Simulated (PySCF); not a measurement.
**r²SCAN beside CCSD(T) along the sixth-period p block: bonds to Na**

r²SCAN and CCSD(T) in PySCF with def2-SVPD on every atom (core potentials on Tl, Pb, Bi, At), for the lowest determinant that a PBE0 search found; no spin–orbit coupling.

```tsv
molecule	state (unpaired electrons)	r²SCAN Re (Å)	r²SCAN ωe (cm⁻¹)	r²SCAN De (eV)	CCSD(T) Re (Å)	CCSD(T) ωe (cm⁻¹)	CCSD(T) De (eV)
NaTl	singlet (closed shell)	3.278	133	0.70	3.327	129	0.73
NaPb	quartet (σ ↑, π ↑↑)	2.966	168	1.26	3.010	168	1.09
NaBi	triplet (π ↑↑)	3.011	182	1.15	3.061	177	0.87
NaAt	singlet (closed shell)	2.825	230	3.13	?	?	?
```

Estimate the CCSD(T) values of NaAt by adding the mean shift from r²SCAN to CCSD(T) of the other rows, and compare with the calculation.

The mean shifts are +4.8 pm, -3 cm⁻¹ and -0.14 eV, which give 2.873 Å, 227 cm⁻¹ and 2.99 eV. CCSD(T)/def2-SVPD gives Re = 2.868 Å, ωe = 223 cm⁻¹, De = 2.98 eV.

What are the mean differences of r²SCAN from CCSD(T) over the whole series?

Re -4.6 pm, ωe +4 cm⁻¹, De +0.14 eV.

In a basis of this size CCSD(T) is itself not converged; it tends to give bonds that are too long and too weak.

Correlated steps freeze 5 core orbitals. Closed-shell solutions of metal pairs were not tested for spin polarisation, which can lower them a little. UHF and ROHF references stand side by side, which adds small steps between rows. Correlated levels converge slowly with the basis: in double zeta they bind strong bonds too weakly, by up to about 1 eV, and carry superposition errors of some tenths. These are scalar-relativistic numbers at best; spin–orbit coupling would shift them, the dissociation energy most. Where the molecule has an RHF reference, its open-shell atoms are computed with UHF. States were picked by a PBE0 search and need not be the measured ground states.
